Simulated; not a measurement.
Reactions of `BOC(O)O`.

Isolated molecules relaxed with PBE0-D4/def2-TZVP; ΔE leaves out vibrations. CCSD(T)/CBS is the MP2 limit (def2-TZVPP, def2-QZVPP) plus CCSD(T) − MP2 in def2-TZVPP, frozen cores. This one scheme is used for every species, atoms too. Open shells (•) are unrestricted, without spin–orbit coupling. Spin–orbit coupling would lower the free atoms: a little for B, C, O. def2 core potentials past Kr. Bonds to Se, Te are less sure, by a few kJ/mol each and by 10 to 20 or more in all where they break to atoms, as the def2 sets lack core-valence functions. Scalar relativity is left out up to krypton. One conformer a species, not always the lowest. Close contacts that the SMILES don't draw, and that count in the energies: B···O 1.72 Å in `BOC(B)O`.

Problem. Order these by ΔE at CCSD(T)/CBS, lowest first. (An estimate is asked.)
A. `BOC(O)O` + H₂ → `BOCO` + H₂O
B. `BOC(O)O` + `NC[TeH]` → `BNC[TeH]` + `OC(O)O`
C. `BOC(O)O` → `OBOCO`
D. `BOC(O)O` + H₂Se → `OC(O)[SeH]` + `BO`
E. `BOC(O)O` → B• + C• + 5 H• + 3 O•
F. `BOC(O)O` + `BO` → `BOB` + `OC(O)O`
G. `BOC(O)O` → `OCB(O)O`
H. `BOC(O)O` + BH₃ → `BOC(B)O` + H₂O

Solution. G (-2.35 eV), C (-1.68 eV), A (-0.53 eV), B (-0.23 eV), H (-0.10 eV), D (+0.22 eV), F (+0.30 eV), E (+40.54 eV).

Largest T1 diagnostic: 0.014, for `BOC(B)O`.

Wall times of runs on species here (2 to 11 atoms): PBE0-D4/def2-TZVPP single point (15 runs), 0.05 to 5.5 s each; CCSD(T)/def2-TZVPP single point (15 runs), 0.1 s to 2.5 min each. They ran on 2 to 4 threads of various AMD EPYC, Arm Neoverse and Intel Xeon processors (where recorded). Some hosts were shared with other jobs. The program was a development build.
